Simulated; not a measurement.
Reactions of C₃H₄F₂ (`CC(F)=CF`).

Program: an electronic-structure code. Geometries: PBE0-D4/def2-TZVP. ΔE: electronic, gas phase. CCSD(T)/CBS adds triple-zeta CCSD(T) − MP2 to the extrapolated MP2 energy (def2 sets, frozen cores). This one scheme is used for every species. Double bonds are as drawn, so ΔE can hold a change between cis and trans. For Br, Ge, Li outer-core shells are correlated without core-valence functions, which leaves a few kJ/mol of doubt a bond. Scalar relativity is left out up to krypton. One conformer a species, not always the lowest.

(1) Order these by ΔE at CCSD(T)/CBS, lowest first. (Best estimate.)
A. `C/C(F)=C\F` + HCl → `F/C=C(\F)Cl` + CH₄
B. `C/C(F)=C\F` + H₂ → `C=C(C)F` + H–F
C. `C/C(F)=C\F` + HBr → `C/C(Br)=C\F` + H–F
D. `C/C(F)=C\F` + `[Li][SH]` → `[Li][S]C` + `F/C=C/F`
E. `C/C(F)=C\F` + CH₃OH → `CO/C(F)=C/F` + CH₄
F. `C/C(F)=C\F` + `[Cl][GeH2][Cl]` → `[CH3][GeH]([Cl])[Cl]` + `F/C=C/F`

Largest T1 diagnostic: 0.012, for `CO/C(F)=C/F`.

Answers

(1) B (-29.7 kcal/mol), C (-8.3 kcal/mol), F (-5.2 kcal/mol), E (+4.9 kcal/mol), A (+11.3 kcal/mol), D (+16.2 kcal/mol).

Wall times of runs on species here (2 to 10 atoms): PBE0-D4/def2-TZVP relaxation (16 runs), 0.15 to 26 s each; PBE0-D4/def2-TZVP vibrational analysis (15 runs), 0.15 s to 2.5 min each. They ran on 2 to 4 threads of various AMD EPYC, Arm Neoverse and Intel Xeon processors (where recorded). Some hosts were shared, and the program was a development build.
